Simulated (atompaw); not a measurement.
## Plane-wave convergence, PAW (atompaw) potential for Es

```
Element                 : einsteinium (Es)
Generator               : atompaw 4.2.0.5
Type                    : PAW
Functional              : PBEsol
Relativity              : scalar-relativistic
Frozen core             : [Rn]
Valence charge          : 13
Reference configuration : 5f11 6d0 7s0 7p0 (charge +2)
Partial waves           : 7s (bound, empty): rc 2.95 bohr; 7s channel at 2.5 Ry: rc 2.95 bohr; 7p (bound, empty): rc 3.00 bohr; 7p channel at 2.15 Ry: rc 3.00 bohr; 6d (bound, empty): rc 3.00 bohr; 6d channel at 2.25 Ry: rc 3.00 bohr; 5f (bound): rc 0.95 bohr; 5f channel at 0.15 Ry: rc 0.95 bohr
Local potential         : bessel scheme, radius 2.35 bohr
Core correction         : smooth core density matched at 2.15 bohr
Augmentation charge     : besselshape compensation charge, radius 2.70 bohr; PAW radius 3.00 bohr; waves and projectors: custom rrkj gramschmidtortho
```

The pseudo-atom Hamiltonian at the reference potential is diagonalised in spherical Bessel functions j_l(qr) that vanish at 20 bohr, with q² up to the cutoff. All-electron valence levels (Ry): 7s -1.1333, 7p -0.7217, 6d -0.9567, 5f -1.3998.

How do the lowest levels (Ry) of each channel move with the cutoff, and are there ghosts?

| cutoff (Ry) | s #1 | s #2 | p #1 | p #2 | d #1 | f #1 | f #2 | Σ f·Δε (mRy) |
| --- | --- | --- | --- | --- | --- | --- | --- | --- |
| 8 | -1.1332 | -0.4535 | -0.8913 | -0.7216 | -0.9484 | -0.2988 | -0.1731 | 12108.7 |
| 15 | -1.1333 | -0.4544 | -1.0300 | -0.7217 | -0.9565 | -0.3062 | -0.1794 | 12027.1 |
| 25 | -1.1333 | -0.4544 | -1.0330 | -0.7217 | -0.9567 | -0.3140 | -0.1859 | 11941.4 |
| 35 | -1.1333 | -0.4544 | -1.0334 | -0.7217 | -0.9567 | -0.3247 | -0.1943 | 11823.6 |
| 50 | -1.1333 | -0.4544 | -1.0335 | -0.7217 | -0.9567 | -0.3761 | -0.2243 | 11258.5 |
| 70 | -1.1333 | -0.4544 | -1.0335 | -0.7217 | -0.9567 | -0.7465 | -0.2713 | 7183.4 |
| 100 | -1.1333 | -0.4544 | -1.0335 | -0.7217 | -0.9567 | -1.2877 | -0.2832 | 1230.2 |
| 140 | -1.1333 | -0.4544 | -1.0335 | -0.7217 | -0.9567 | -1.3947 | -0.2844 | 53.7 |
| 180 | -1.1333 | -0.4544 | -1.0335 | -0.7217 | -0.9567 | -1.3979 | -0.2844 | 18.7 |
| 260 | -1.1333 | -0.4544 | -1.0335 | -0.7217 | -0.9567 | -1.3994 | -0.2844 | 2.0 |
| 400 | -1.1333 | -0.4544 | -1.0335 | -0.7217 | -0.9567 | -1.3996 | -0.2844 | 0.0 |

Result: ghost state, extra bound levels that the all-electron valence spectrum of the same l lacks: p at -14.1 eV (a true bound ghost makes a file unfit for plane-wave use); 10 mRy is reached at 230 Ry and 1 mRy at over 300 Ry.

Run time: the atompaw run behind this took 15 s of wall time on one thread (processor not recorded).
